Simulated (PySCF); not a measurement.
Correlation energy of Ti(2+) (titanium, charge +2)

[Ar] 3d2, high-spin 3F determinant. Calculation: PySCF 2.14, in def2-QZVPPD (11s6p5d3f2g, 93 functions); no relativity, point nucleus. Frozen: [Ar]; 2 electrons correlated.

With two correlated electrons CCSD is exact within the correlated space (frozen core and kept virtual orbitals).

| level | correlation energy (mhartree) |
| --- | --- |
| CCSD | -6.16 |

Diagnostics: T1 = 0.0019, D1 = 0.0026, largest double amplitude 0.016.

Cost of the coupled-cluster step: 9.5 s of wall time on 1 thread of Neoverse-V1 (shared host), for 2 correlated electrons.

Iterations:

```
CC2 = 0
CCSD nocc = (np.int64(2), np.int64(0)), nmo = (84, 84)
frozen orbitals [[0, 1, 2, 3, 4, 5, 6, 7, 8], [0, 1, 2, 3, 4, 5, 6, 7, 8]]
max_cycle = 100
direct = 0
conv_tol = 1e-08
conv_tol_normt = 1e-06
diis_space = 8
diis_start_cycle = 0
Init t2, MP2 energy = -0.00486021576499792
Init E_corr(UCCSD) = -0.00486021576561801
cycle = 1  E_corr(UCCSD) = -0.00584396142131073  dE = -0.000983745656  norm(t1,t2) = 0.00823734
cycle = 2  E_corr(UCCSD) = -0.00607335599967856  dE = -0.000229394578  norm(t1,t2) = 0.00249827
cycle = 3  E_corr(UCCSD) = -0.0061618697639516  dE = -8.85137643e-05  norm(t1,t2) = 0.00085824
cycle = 4  E_corr(UCCSD) = -0.00615748852020251  dE = 4.38124375e-06  norm(t1,t2) = 8.46255e-05
cycle = 5  E_corr(UCCSD) = -0.0061575870558582  dE = -9.85356557e-08  norm(t1,t2) = 5.70676e-06
cycle = 6  E_corr(UCCSD) = -0.00615758118217798  dE = 5.87368023e-09  norm(t1,t2) = 1.02533e-06
cycle = 7  E_corr(UCCSD) = -0.00615758230065503  dE = -1.11847706e-09  norm(t1,t2) = 1.31278e-07
UCCSD converged
E(UCCSD) = -847.7445261844528  E_corr = -0.006157582300655032
```
